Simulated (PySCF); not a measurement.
Radon: a sound run and one with changed settings

Sound run: Rn [Rn], Rn⁺ [Xe] 4f14 5d10 6s2 6p5. Calculation: PySCF 2.14, in def2-TZVP with the def2 core potential (60 electrons) (6s5p3d2f, 50 functions); a scalar-relativistic core potential. The sound run starts from symmetry-adapted Hartree-Fock orbitals and uses a fine grid where one is needed.

Changed run: initial guess minao, at most 5 SCF cycles. This setting is unsound on purpose.

| species | method | sound run (hartree) | changed run (hartree) | converged |
| --- | --- | --- | --- | --- |
| Rn | UHF | -287.54298 | -287.54298 | no |
| Rn | M06-2X | -288.59112 | -288.59112 | no |
| Rn | r2SCAN | -288.81952 | -288.81952 | no |
| Rn⁺ | UHF | -287.14746 | -287.14746 | no |
| Rn⁺ | M06-2X | -288.16655 | -288.16655 | no |
| Rn⁺ | r2SCAN | -288.39061 | -288.39061 | no |

The SCF was stopped early; the energies are upper bounds that still move, and correlated levels were skipped or rest on poor orbitals.

Run times: 16 of the runs behind this (PySCF; 6 unconverged or failed) lasted 0.03 to 1.9 s of wall time each (median 1.3 s), on one thread of Arm Neoverse V2. The hosts were shared, so the times are rough. Work shared with other runs, such as the integrals, isn't counted.
